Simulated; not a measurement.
`C[NH][AlH][SiH3]` → `C[NH][AlH2]` + `[SiH2]` at 600 K and 1 bar (silylene loss).

Program: an electronic-structure code. Geometries: PBE0-D4/def2-TZVP. ΔE: electronic, gas phase. CCSD(T)/CBS is the MP2 limit (def2-TZVPP, def2-QZVPP) plus CCSD(T) − MP2 in def2-TZVPP, frozen cores. This one scheme is used for every species. One conformer a species, not always the lowest.

```csv
species,CCSD(T)/CBS energy (Eh),H − E (kJ/mol),S (J/(mol·K))
`C[NH][AlH][SiH3]`,-628.67306,293.6,466.8
`C[NH][AlH2]`,-338.38977,225.3,362.9
`[SiH2]`,-290.19011,52.1,233.9
```

H − E and S are ideal-gas, rigid-rotor, harmonic terms from PBE0-D4/def2-TZVP, for one conformer and one mirror image of each species. 1 Eh = 2625.50 kJ/mol, R = 8.31446 J/(mol·K).

By hand: ΔE, ΔH, ΔS and ΔG.

ΔE = (-338.38977) + (-290.19011) − (-628.67306) = 0.09318 Eh = 244.6 kJ/mol. Δ(H − E) = 225.3 + 52.1 − 293.6 = -16.2, so ΔH = 228.4 kJ/mol. ΔS = 362.9 + 233.9 − 466.8 = 130.0 J/(mol·K). ΔG = 228.4 − 600 × (130.0)/1000 = 150.4 kJ/mol.

By hand: the equilibrium constant, and the temperature at which ΔG would vanish if ΔH and ΔS stayed fixed.

log₁₀ K = −ΔG/(RT ln 10) = -13.1. ΔG = 0 at ΔH/ΔS = 1757 K.

The number of gas molecules changes by +1, which sets the sign of ΔS. A doubt of 5 kJ/mol in ΔE shifts log₁₀ K by 0.4 here. Other conformers and mirror images would add mixing entropy, several J/(mol·K) or more a flexible species. Modes under 60 cm⁻¹, often nearly free rotors, make the harmonic entropy too high. These are equilibria of isolated gas molecules and say nothing of rates. Largest T1 diagnostic: 0.014 (customary marks: 0.02 for closed shells, 0.045 for open ones).

Wall times of runs on species here (3 to 12 atoms): CCSD(T)/def2-QZVPP single point, 2.1 s on 2 threads; MP2/def2-QZVPP single point (2 runs), 12 to 15 s each on 2 to 4 threads; PBE0-D4/def2-TZVP relaxation (3 runs), 1.3 to 68 s each on 2 to 4 threads; PBE0-D4/def2-TZVP vibrational analysis (3 runs), 0.9 s to 2.3 min each on 2 to 4 threads. The processor was Intel Xeon Platinum 8375C (where recorded). Some hosts were shared, and the program was a development build.
